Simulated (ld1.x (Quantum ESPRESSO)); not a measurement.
**iron (Fe): excitation energies, all-electron against TM**

- Element: Fe (Z = 26)
- Generator: ld1.x (Quantum ESPRESSO) 7.5
- Type: norm-conserving Troullier–Martins (Kleinman–Bylander form)
- Functional: PBEsol
- Relativity: non-relativistic
- Frozen core: [Ne]
- Valence charge: 16
- Reference configuration: 3s2 3p6 3d6 4s2 4p0
- Partial waves: 3s (bound): rc 0.75 bohr; 3p (bound): rc 0.85 bohr; 3d (bound): rc 1.45 bohr
- Local potential: the d channel
- Core correction: a·sin(br)/r model core inside 0.75 bohr

Occupied shells without a wave of their own: 4s. They enter only through the test configuration that unscreens the potential, and ld1.x also counts them in the model core charge.

Energies are relative to the spin-unpolarised reference configuration 3s2 3p6 3d6 4s2 4p0; without spin polarisation the order of configurations can differ from experiment.

ld1.x takes every shell without a wave as core, so the model core holds the 4s electrons as well and exchange and correlation see them twice. This cancels in the reference configuration, but the file is broken for other ones, and its errors say nothing about a proper core correction.

```tsv
valence configuration	charge	ΔE all-electron (eV)	error AE − PS (meV)
3s2 3p6 3d6 4s1 4p0	+1	8.614	+87
3s2 3p6 3d6 4s0 4p0	+2	24.514	-186
3s2 3p6 3d5 4s0 4p0	+3	58.916	-333
3s2 3p6 3d7 4s1 4p0	0	-1.098	+123
3s2 3p6 3d5 4s2 4p1	0	9.075	-186
3s2 3p5 3d6 4s2 4p0	+1	67.195	-93
3s2 3p6 3d6 4s0 4p2	0	8.218	+104
```

Cost: the run behind this took 1.1 s of wall time on one thread (processor not recorded).
